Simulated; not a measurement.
Results of a calculation; reference values are marked as such.
Species: Ra. Configuration: [Rn] 7s2. Code: a radial shooting solver on a logarithmic mesh with Libxc functionals. Model: Dirac Kohn-Sham, LDA (Slater exchange, Perdew-Wang correlation), spin-unpolarised, spherical densities, finite nucleus; Fermi nuclear charge, rms radius 5.7211 fm.

Spin-orbit splittings of the eigenvalues, e(l+1/2) - e(l-1/2), with zeta = 2 splitting/(2l+1) and mean radii in bohr:

shell  occ.  splitting (eV)  zeta (eV)  <r> j=l-1/2  <r> j=l+1/2
2p        6            3072       2048      0.04923      0.05891
3p        6           699.1      466.0       0.1481       0.1656
3d       10           145.1      58.04       0.1432       0.1484
4p        6           178.2      118.8       0.3431       0.3789
4d       10           33.12      13.25       0.3781       0.3891
4f       14           8.236      2.353       0.3851       0.3907
5p        6           39.38      26.25       0.7675       0.8496
5d       10           5.579      2.232       0.9795        1.011
6p        6           5.696      3.798        1.914        2.179
6d        0          0.2407    0.09630        4.084        4.346
7p        0          0.4045     0.2697        6.176        7.014

The calculation behind this took 0.25 s of wall time on one thread (processor not recorded).
